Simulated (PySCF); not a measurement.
Isomers of C7H6F4.

All values: wB97X-D/def2-SVPD (PySCF) at PBE0-D3(BJ)/def2-SVP geometries, gas phase, one conformer each. Core orbitals are frozen in the response; Δα² is half the sum of the squared differences of the principal polarisabilities.

**Question.** Rank by mean static polarisability, lowest first.
A. `[CH3:1][C@@H:2]([C:3]#[C:4][CH2:5][F:6])[C:7]([F:8])=[C:9]([F:10])[F:11]` with C1–C2–C7–F8 91°
B. `F[C@@H]1C=CCC=C1C(F)(F)F`
C. `F[C@@H]1C=C(C(F)(F)F)[C@@H]2C[C@H]12`

**Answer.** C (11.48 Å³), B (12.03 Å³), A (12.75 Å³).

**Question.** Rank by HOMO–LUMO gap, lowest first.
A. `[CH3:1][C@@H:2]([C:3]#[C:4][CH2:5][F:6])[C:7]([F:8])=[C:9]([F:10])[F:11]` with C1–C2–C7–F8 91°
B. `F[C@@H]1C=C(C(F)(F)F)[C@@H]2C[C@H]12`
C. `F[C@@H]1C=CCC=C1C(F)(F)F`
D. `F[C@@H]1C=C(C(F)(F)F)[C@H]2C[C@@H]12`

**Answer.** B (10.34 eV), D (10.55 eV), C (10.77 eV), A (11.02 eV).

All values together:

| SMILES | μ (D) | HOMO (eV) | LUMO (eV) | α (Å³) | Δα (Å³) |
| --- | --- | --- | --- | --- | --- |
| C[C@@H](C#CCF)C(F)=C(F)F | 1.23 | -9.30 | 1.72 | 12.75 | 4.97 |
| F[C@@H]1C=C(C(F)(F)F)[C@H]2C[C@@H]12 | 2.56 | -9.82 | 0.73 | 11.56 | 2.79 |
| F[C@@H]1C=CCC=C1C(F)(F)F | 4.39 | -9.79 | 0.98 | 12.03 | 5.13 |
| F[C@@H]1C=C(C(F)(F)F)[C@@H]2C[C@H]12 | 2.24 | -9.63 | 0.71 | 11.48 | 2.80 |

Conformers: `[CH3:1][C@@H:2]([C:3]#[C:4][CH2:5][F:6])[C:7]([F:8])=[C:9]([F:10])[F:11]` with C1–C2–C7–F8 91°.

Time and hardware: 4 timed runs behind this (TDDFT wB97X-D/def2-SVPD; inputs of 17 atoms) took 40 to 58 s of wall time each, on 2 threads of various AMD EPYC and Intel Xeon processors. The hosts were shared with other jobs.
